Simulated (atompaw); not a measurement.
## Pseudopotential generation for praseodymium: PAW (atompaw), PBEsol, scalar-relativistic.

Input for atompaw 4.2.0.5:

```
Pr 59
GGA-PBESOL scalarrelativistic loggrid 2001 logderivrange -7 5 301
6 6 5 4 0 0
6 0 0
6 1 0
5 2 0
4 3 2
0 0 0
c
c
c
c
v
v
c
c
c
v
v
c
c
v
c
2
2.55 2.20 2.05 1.60
n
n
y
-0.85
n
custom polynom2 7 10 vanderbiltortho sinc
bessel
2.40
2.55
2.55
2.30
2.55
2.55
PWSCFOUT
UPFDX 0.0125d0 UPFXMIN -7.d0 UPFZMESH 59.d0
END
```

Command:

```bash
atompaw < Pr.input > Pr.log
```

The program printed (summary file):

```
Completed calculations for Pr (AE)

 Exchange-correlation type: GGA, Perdew-Burke-Ernzerhof modified (PBEsol)

 Radial integration grid is logarithmic
 r0 =   1.1407368E-04 h =   6.7303470E-03   n =      2001 rmax =   8.0000000E+01

 Scalar relativistic calculation

 AEatom converged in  28 iterations
   nz     =  59.00
   delta  =       1.605468839443E-15

 All Electron Orbital energies:
  n  l      occupancy      energy
  1  0      2.0000000E+00 -3.0743474E+03
  2  0      2.0000000E+00 -4.9649025E+02
  3  0      2.0000000E+00 -1.0890912E+02
  4  0      2.0000000E+00 -2.3428084E+01
  5  0      2.0000000E+00 -4.8238444E+00
  6  0      0.0000000E+00 -1.5320361E+00
  2  1      6.0000000E+00 -4.4452504E+02
  3  1      6.0000000E+00 -9.2453728E+01
  4  1      6.0000000E+00 -1.8039379E+01
  5  1      6.0000000E+00 -3.4573460E+00
  6  1      0.0000000E+00 -1.1857470E+00
  3  2      1.0000000E+01 -6.9339208E+01
  4  2      1.0000000E+01 -1.0330041E+01
  5  2      0.0000000E+00 -1.7543217E+00
  4  3      2.0000000E+00 -2.1932447E+00

 Total energy
   Total                    :   -18465.00350728132980

 ---
 Completed calculations for Pr (SC)

 Exchange-correlation type: GGA, Perdew-Burke-Ernzerhof modified (PBEsol)

 Radial integration grid is logarithmic
 r0 =   1.1407368E-04 h =   6.7303470E-03   n =      2001 rmax =   8.0000000E+01

 Scalar relativistic calculation

 SCatom converged in   4 iterations
   nz     =  59.00
   delta  =       9.819674316042E-17

 Valence Electron Orbital energies:
  n  l      occupancy      energy
   5  0      2.0000000E+00 -4.8238444E+00
   6  0      0.0000000E+00 -1.5320361E+00
   5  1      6.0000000E+00 -3.4573460E+00
   6  1      0.0000000E+00 -1.1857470E+00
   5  2      0.0000000E+00 -1.7543217E+00

 Total energy
   Total                    :   -18465.00350727297337
   Valence                  :     -475.39022222925871

 PAW parameters:
       lmax =            2
         rc =    2.5670985403453344
        irc =         1490
   rc_shape =    2.2137802219011222
    rc_vloc =    2.0557973649979422
    rc_core =    1.6025967040017339
   Vloc: truncated form - Vps(r)=A.sin(qr)/r for r<rc
   Projector type: improved polynomial pseudization + Vanderbilt ortho.
   Sinc^2 compensation charge shape zeroed at   2.2138E+00

 Number of basis functions     6
 No.   n  nodes  l      Energy         Cp coeff         Occ
  1    5    4    0   -0.4823844E+01  0.3122395E+01  0.2000000E+01
  2    6    5    0   -0.1532036E+01 -0.7253496E+00  0.0000000E+00
  3    5    3    1   -0.3457346E+01  0.1432160E+00  0.6000000E+01
  4    6    4    1   -0.1185747E+01 -0.1479432E+02  0.0000000E+00
  5    5    2    2   -0.1754322E+01 -0.2242260E+02  0.0000000E+00
  6  999    3    2   -0.8500000E+00 -0.7417421E+00  0.0000000E+00

 Eigenvalues of overlap operator (in the basis of projectors):
    1        1.79207533E-01
    2        6.73300855E-01
    3        8.84560451E+00
    4        1.87903387E+02
    5        1.33076892E+03
    6        1.54703432E+03

 Orbital leakage outside PAW augmentation regions
   orb  is_core?  %out_of_sphere
   1 0    T           0.00
   2 0    T          -0.00
   3 0    T           0.00
   4 0    T           0.00
   5 0    F           2.41
   6 0    F          79.94
   2 1    T           0.00
   3 1    T           0.00
   4 1    T           0.00
   5 1    F           7.09
   6 1    F          88.92
   3 2    T           0.00
   4 2    T           0.00
   5 2    F          32.62
   4 3    T           1.64

 Summary of PAW energies
   Total valence energy     :   -475.39026395567282
   Smooth energy            :     17.12224825441493
   One center               :   -492.51251221008778
   Smooth kinetic           :      5.76871429705955
   Vloc energy              :      1.91864068038469
   Smooth exch-corr         :     -6.19880874881625
   One-center xc            :   -416.52901768815309
```

Note: ghost state, extra bound levels that the all-electron valence spectrum of the same l lacks: p at -23.4 eV. A true bound ghost makes a file unfit for plane-wave use.

The run took about 6.8 s on one core of a shared server CPU.
